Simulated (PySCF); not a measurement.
Work out the structure from these simulated measurements.

Formula: C5H15InS.

* 1H NMR: chemical shifts (computed TMS as zero) by class: 2.05 (6 H), -0.28 (9 H) ppm [GIAO KT2/pcSseg-1 (def2-TZVP on In)]
* UV, strongest line: among the 10 lowest singlet transitions: S2 at 5.69 eV (218 nm, f = 0.072) [TDDFT PBE0/def2-SVPD]
* UV, first state: lowest singlet excitation: 5.64 eV (220 nm, f = 0.068) [TDDFT PBE0/def2-SVPD]
* 13C NMR: chemical shifts (computed TMS as zero) by class: 22.2 (2 C), -10.2 (3 C) ppm [GIAO KT2/pcSseg-1 (def2-TZVP on In)]
* Dipole: 3.44 D [PBE0/def2-SVPD]
* Rotational structure: rotational constants A, B, C: 1.604, 0.885, 0.809 GHz [PBE0-D3(BJ)/def2-SVP]
* NMR, other nuclei: isotropic shieldings of nuclei other than C and H, by class: 579 (1 S) ppm [GIAO KT2/pcSseg-1 (def2-TZVP on In)]
* Polarisability: 125.4 au [PBE0/def2-SVPD]
* Triplet: lowest triplet excitation (Tamm–Dancoff): 5.31 eV [TDA PBE0/def2-SVPD]

Electronic properties: PySCF, gas phase, density fitting. Levels stand in brackets. Isolated species at its PBE0-D3(BJ)/def2-SVP geometry, gas phase. Atoms past krypton carry effective core potentials; spin–orbit coupling is left out. Each NMR value is the plain mean over a class of atoms that symmetry, rotation or inversion makes alike.

Question: Give a SMILES that accounts for the data.

Answer: 5 carbons fall into 2 classes; from least to most shielded: carbon bonded to S and 3 H (22.2 ppm, 2 C), carbon bonded to In and 3 H (-10.2 ppm, 3 C, up to 2.6 ppm apart in this geometry). Hydrogen classes from least to most shielded: 6 H on 2 like atoms (carbon bonded to S and 3 H) (2.05 ppm), 9 H on 3 like atoms (carbon bonded to In and 3 H) (-0.28 ppm). The other shieldings belong to: 579 ppm, sulfur bonded to 2 C and In. By its constants the optimised geometry is an asymmetric top. Structure: In(SMe2)Me3 (`C[S](C)->[In]([CH3])([CH3])[CH3]`). The assignments are read from this structure; whether some other isomer fits the data as well wasn't checked. NMR values of atoms bound to In lack the spin–orbit term that these neighbours bring.

Wall-clock times with 22 atoms in the input: KT2/pcSseg-1 In:def2-TZVP NMR shielding, 1.8 min; TDDFT PBE0/def2-SVPD, 2 min; PBE0-D3(BJ)/def2-SVP geometry optimisation, 7.5 min. They ran on one thread of Intel Xeon Platinum 8259CL. The times give a sense of scale, and aren't a controlled comparison. The hosts were shared, so the times are rough.
